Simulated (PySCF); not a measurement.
Ligands exchanged one at a time, Ge Cl-OCH3. All species are isolated molecules in the gas phase. One relaxed conformer stands for each flexible species; it need not be the lowest. Strings in code marks are SMILES.

The HOMO from two functionals at the same geometries (PBE0-D3(BJ)/def2-SVP), both in PySCF: PBE-D3(BJ)/def2-TZVP and B3LYP-D3(BJ)/def2-TZVP. B3LYP has the VWN-RPA correlation part, as in Gaussian. 

| species | PBE-D3(BJ)/def2-TZVP (eV) |
|---|---|
| 0 of 4 Cl replaced by OCH3 (`[Cl][Ge]([Cl])([Cl])[Cl]`) | -8.20 |
| 1 of 4 Cl replaced by OCH3 | -7.29 |
| 2 of 4 Cl replaced by OCH3 (`C[O][Ge]([Cl])([Cl])[O]C` (C–O–Ge–Cl torsion 58°, Cl–Ge–O–C torsion 58°)) | -7.00 |
| 3 of 4 Cl replaced by OCH3 (`C[O][Ge]([Cl])([O]C)[O]C`) | -6.79 |

Task: What does B3LYP-D3(BJ)/def2-TZVP give for each?

Result: 
- 0 of 4 Cl replaced by OCH3 (`[Cl][Ge]([Cl])([Cl])[Cl]`): -9.36
- 1 of 4 Cl replaced by OCH3: -8.65
- 2 of 4 Cl replaced by OCH3 (`C[O][Ge]([Cl])([Cl])[O]C` (C–O–Ge–Cl torsion 58°, Cl–Ge–O–C torsion 58°)): -8.37
- 3 of 4 Cl replaced by OCH3 (`C[O][Ge]([Cl])([O]C)[O]C`): -8.16
Over these rows, drawn at random from the members with no instability flagged (it was tested for open shells, ions and some series alone), PBE minus B3LYP-D3(BJ): mean +1.31 eV, from +1.16 eV to +1.37 eV.
